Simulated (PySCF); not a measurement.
Can point charges reproduce the dipole moment of SnH2Me(SiH3) (`[H][Sn]([H])([CH3])[SiH3]`)?

Coordinates (PBE0-D3(BJ)/def2-SVP, Å) and charges (e) from the PBE0/pcSseg-1 (def2-TZVP on Sn) density (PySCF):

| atom | x | y | z | Mulliken | ESP-fitted |
| --- | --- | --- | --- | --- | --- |
| Sn1 | 0.756 | 0.152 | 0.535 | +0.0921 | +0.4665 |
| H2 | 0.776 | 0.149 | 2.254 | -0.0555 | -0.1381 |
| H3 | 2.383 | 0.166 | -0.019 | -0.0555 | -0.1379 |
| C4 | -0.237 | 1.937 | -0.154 | -0.5022 | -0.4744 |
| H5 | 0.275 | 2.825 | 0.243 | +0.1476 | +0.1285 |
| H6 | -1.281 | 1.944 | 0.189 | +0.1463 | +0.1191 |
| H7 | -0.220 | 1.977 | -1.252 | +0.1465 | +0.1174 |
| Si8 | -0.429 | -1.964 | -0.318 | +0.2762 | +0.0170 |
| H9 | -1.821 | -2.039 | 0.227 | -0.0662 | -0.0305 |
| H10 | 0.310 | -3.192 | 0.107 | -0.0630 | -0.0381 |
| H11 | -0.512 | -1.955 | -1.812 | -0.0664 | -0.0294 |

Problem. What dipole does each set of charges give (1 e·Å = 4.803 D), and what does the density give?

Solution. The full density gives (-0.30, 0.67, -0.21) D, 0.76 D in size; dipole vectors point from the negative to the positive end.

```tsv
scheme	μx	μy	μz	size (D)	share of the full size (%)	angle to the full dipole (°)
Mulliken	-0.72	-0.30	-0.51	0.93	122	80
ESP-fitted	-0.30	0.69	-0.20	0.78	102	1
```

Problem. Which set comes closest?

Solution. Length of the difference vector: ESP-fitted 0.02 D, Mulliken 1.09 D. Closest: ESP-fitted. The schemes that divide the density aren't constrained to reproduce the dipole.

Problem. With the origin at the mean of the coordinates, (0.000, 0.000, 0.000) Å, which are the largest single terms, by size, of the Mulliken dipole along the direction of the full one?

Solution. C4 -4.42, Si8 -1.93, H5 +1.63, H7 +1.52, H6 +1.51 D; all 11 atoms together +0.17 D. The single terms depend on the origin, their sum doesn't.

Problem. Give the size of the full dipole in other units.

Solution. 0.76 D = 0.300 au = 0.159 e·Å = 2.55 × 10⁻³⁰ C·m.

Isolated species at its PBE0-D3(BJ)/def2-SVP geometry, gas phase. Atoms past krypton carry effective core potentials; spin–orbit coupling is left out.

Cost: the PBE0/pcSseg-1 Sn:def2-TZVP NMR shielding run behind this (11 atoms in its input) took 14 s of wall time on one thread (processor not recorded).
